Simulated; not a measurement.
Reactions of CH₅AlF₂Si, SMILES `[CH3][Al]([F])[SiH2]F`.

Gas-phase electronic energies from the program, PBE0-D4/def2-TZVP geometries. CBS: MP2 limit from def2 TZ/QZ plus the TZ coupled-cluster correction, frozen cores. This one scheme is used for every species. DFT in def2-TZVPP. B3LYP here is the variant with VWN-RPA as its local correlation; programs differ in this. Elements past krypton have def2 core potentials. For I, Sn outer-core shells are correlated without core-valence functions, which leaves a few kJ/mol of doubt a bond. One conformer a species, not always the lowest.

```
                                                                                                                                   reaction  CCSD(T)/CBS(def2) (kJ/mol)
                                              `[CH3][Al]([F])[SiH2]F` + `[SiH3]SC[SiH2]Cl` → `[CH3][Al]([F])[S][SiH3]` + `F[SiH2]C[SiH2]Cl`                           ?
`[CH3][Al]([F])[SiH2]F` + `C[B-]1(F)OC(C(F)(F)F)=CC(C(F)(F)F)=[O+]1` → `[CH3][Al-]1([F])[O]C(C(F)(F)F)=CC(C(F)(F)F)=[O+]1` + `CB(F)[SiH2]F`                         -95
                                                            `[CH3][Al]([F])[SiH2]F` + `C[O][SnH3]` → `C[O][Al]([CH3])[F]` + `F[SiH2][SnH3]`                        -150
                                                                      `[CH3][Al]([F])[SiH2]F` + `CNBN` → `[CH3][Al]([NH2])[SiH2]F` + `CNBF`                           ?
                                                                         `[CH3][Al]([F])[SiH2]F` + CH₃SH → `C[S][Al]([CH3])[F]` + `F[SiH3]`                        -118
                                                                `[CH3][Al]([F])[SiH2]F` + `[SiH3]S` → `[CH3][Al]([F])[S][SiH3]` + `F[SiH3]`                           ?
                                                                   `[CH3][Al]([F])[SiH2]F` + `OBNCO` → `OCN[SiH2]F` + `[CH3][Al]([F])[BH]O`                          70
                                                                      `[CH3][Al]([F])[SiH2]F` + `BOC` → `BO[SiH2]F` + `[CH3][Al]([CH3])[F]`                        -208
                                                                        `[CH3][Al]([F])[SiH2]F` + `CCI` → `CC[SiH2]F` + `[CH3][Al]([F])[I]`                        -203
                                                                          `[CH3][Al]([F])[SiH2]F` + CH₄ → `[CH3][Al]([CH3])[F]` + `F[SiH3]`                          -6
```

(1) Fill in the missing values. (An estimate is asked.)

Largest T1 diagnostic: 0.015, for `C[B-]1(F)OC(C(F)(F)F)=CC(C(F)(F)F)=[O+]1`.

Results:

(1) The program gave: `[CH3][Al]([F])[SiH2]F` + `[SiH3]SC[SiH2]Cl` → `[CH3][Al]([F])[S][SiH3]` + `F[SiH2]C[SiH2]Cl`: -207.8 kJ/mol; `[CH3][Al]([F])[SiH2]F` + `CNBN` → `[CH3][Al]([NH2])[SiH2]F` + `CNBF`: +46.0 kJ/mol; `[CH3][Al]([F])[SiH2]F` + `[SiH3]S` → `[CH3][Al]([F])[S][SiH3]` + `F[SiH3]`: -133.9 kJ/mol.

Wall-clock times of runs on species here (5 to 20 atoms): PBE0-D4/def2-TZVPP single point (27 runs), 0.25 to 7 s each on 2 to 11 threads, plus one NVIDIA H100 GPU for 2 of the runs; PBE0-D4/def2-TZVP relaxation (27 runs), 0.85 s to 1.7 min each on 2 to 11 threads, plus one NVIDIA H100 GPU for 4 of the runs; CCSD(T)/def2-TZVPP single point (27 runs), 0.55 s to 3.3 min each on 2 to 11 threads, plus one NVIDIA H100 GPU for 5 of the runs; PBE0-D4/def2-TZVP vibrational analysis (19 runs), 1.7 s to 4.8 min each on 2 to 4 threads, plus one NVIDIA H100 GPU for one of the runs. They ran on various AMD EPYC, Arm Neoverse and Intel Xeon processors (where recorded). Some hosts and some GPUs were shared with other jobs. The program was a development build.
